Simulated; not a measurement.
Reaction (silylene formation by 1,1-elimination): `O[SiH](F)CF` → difluoromethane + `O[SiH]`

Program: an electronic-structure code. Geometries: PBE0-D4/def2-TZVP. ΔE: electronic, gas phase. CCSD(T)/CBS adds triple-zeta CCSD(T) − MP2 to the extrapolated MP2 energy (def2 sets, frozen cores). This one scheme is used for every species. DFT in def2-TZVPP. Each species was taken in one conformer, which may not be the lowest.

`O[SiH](F)CF`:

Cartesian coordinates in Å:
```
O -1.414 -0.409 -1.093
Si 0.025 -0.741 -0.412
F -0.095 -1.955 0.617
C 0.620 0.765 0.552
F -0.479 1.331 1.206
H -2.030 0.119 -0.579
H 0.955 -1.152 -1.481
H 1.044 1.525 -0.114
H 1.375 0.517 1.305
```

`FCF`:

Cartesian coordinates in Å:
```
F 0.053 0.577 -1.175
C -0.037 -0.063 0.012
F 0.659 0.639 0.934
H -1.087 -0.098 0.315
H 0.413 -1.055 -0.087
```

`O[SiH]`:

Cartesian coordinates in Å:
```
O 0.724 0.044 0.278
Si -0.669 0.026 -0.620
H 1.516 0.242 -0.228
H -1.572 -0.312 0.570
```

| level | ΔE (kJ/mol) | difference from CCSD(T)/CBS |
| --- | --- | --- |
| LDA (SPW92) | 378.5 | 1.2 |
| BLYP-D4 | 347.4 | -29.9 |
| B97M-V | 369.0 | -8.3 |
| r2SCAN0-D4 | 391.7 | 14.4 |
| revPBE | 330.9 | -46.4 |
| BLYP | 331.0 | -46.3 |
| r2SCAN | 383.6 | 6.3 |
| PBE0 | 364.9 | -12.4 |
| BHLYP | 372.0 | -5.3 |
| RPA@PBE/def2-TZVPP | 341.4 | -35.9 |
| CCSD/def2-SVP | 325.1 | -52.2 |
| CCSD(T)/def2-SVP | 323.5 | -53.8 |
| CCSD/def2-TZVPP | 365.0 | -12.3 |
| MP2/def2-QZVPP | 394.4 | 17.1 |
| SCS-MP2/def2-QZVPP | 382.5 | 5.2 |
| CCSD/CBS(def2) | 377.6 | 0.3 |
| CCSD(T)/CBS | 377.3 | 0 |

Largest T1 diagnostic among the species: 0.016.

From r2SCAN to r2SCAN0 (25 % exact exchange), in def2-TZVPP and without D4, ΔE moves by +5.8 kJ/mol. At CCSD(T), def2-SVP lies −53.8 kJ/mol from the extrapolated value and def2-TZVPP −12.7 kJ/mol.

CCSD(T)/CBS has its own doubt, a few kJ/mol and more with outer-core shells, so smaller differences from it don't rank the levels.

Wall times of runs on species here (4 to 9 atoms): CCSD(T)/def2-SVP single point (3 runs), 0.2 to 3.3 s each on 2 to 4 threads; PBE0-D4/def2-TZVPP single point (3 runs), 0.3 to 2.5 s each on 2 to 4 threads; B97M-V/def2-TZVPP single point (3 runs), 1.1 to 6 s each on 2 to 4 threads; PBE0-D4/def2-TZVP relaxation (3 runs), 2.1 to 30 s each on 2 to 4 threads; PBE0-D4/def2-TZVP vibrational analysis (3 runs), 6 s to 1.7 min each on 2 to 4 threads; MP2/def2-QZVPP single point, 15 s on 4 threads. They ran on Arm Neoverse V2 or Intel Xeon at 2.8 GHz (where recorded). Some hosts were shared, and the program was a development build.
